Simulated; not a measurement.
Reactions of C2H9BN2 (`CN(C)BN`).

Program: an electronic-structure code. Geometries: PBE0-D4/def2-TZVP. ΔE: electronic, gas phase. CCSD(T)/CBS adds triple-zeta CCSD(T) − MP2 to the extrapolated MP2 energy (def2 sets, frozen cores). This one scheme is used for every species, atoms too. DFT in def2-TZVPP. No spin–orbit coupling; open shells (•) take unrestricted orbitals. Spin–orbit coupling would lower the free atoms: a little for B, C. For Br outer-core shells are correlated without core-valence functions, so the limit isn't a true one: a few kJ/mol of doubt a bond, and 10 to 20 or more in all where bonds break to atoms. Scalar relativity is left out up to krypton. Each species was taken in one conformer, which may not be the lowest.

| reaction | PBE0-D4 (kJ/mol) |
| --- | --- |
| `CN(C)BN` + `[SiH3][SiH]1BO1` → `C[Si]1([SiH3])BO1` + `CNBN` | -71 |
| `CN(C)BN` + `BC(F)F` → `NBC(F)F` + `BN(C)C` | -83 |
| `CN(C)BN` + CH₄ → `CBN(C)C` + NH₃ | 92 |
| `CN(C)BN` + `N[CH]([SiH3])[ZnH]` → `NBC(N)[SiH3]` + `C[N](C)[ZnH]` | 56 |
| `CN(C)BN` + `[NH2][Al]([F])[Br]` → `C[NH][Al]([F])[Br]` + `CNBN` | 18 |
| `CN(C)BN` + H–F → `CN(C)BF` + NH₃ | -47 |
| `CN(C)BN` → `CNBN` + `[CH2]` (triplet) | 409 |
| `CN(C)BN` + `OCF` → `NBOCF` + `CNC` | -11 |
| `CN(C)BN` → B• + 2 C• + 9 H• + 2 N• | 5395 |
| `CN(C)BN` + H₂ → `BN(C)C` + NH₃ | 63 |

(1) Give the CCSD(T)/CBS values in the same order. (An estimate is asked.)

Largest T1 diagnostic: 0.017, for `[SiH3][SiH]1BO1`.

Results:

(1) The calculation gave: -69, -85, 89, 53, 21, -49, 412, -13, 5355, 59 kJ/mol.

Wall-clock times of runs on species here (2 to 15 atoms): PBE0-D4/def2-TZVPP single point (22 runs), 0.05 to 6 s each on 2 to 4 threads; PBE0-D4/def2-TZVP vibrational analysis (18 runs), 0.15 s to 5 min each on 2 to 4 threads, plus one NVIDIA H100 GPU for one of the runs. They ran on various AMD EPYC, Arm Neoverse and Intel Xeon processors (where recorded). Some hosts and some GPUs were shared, and the program was a development build.
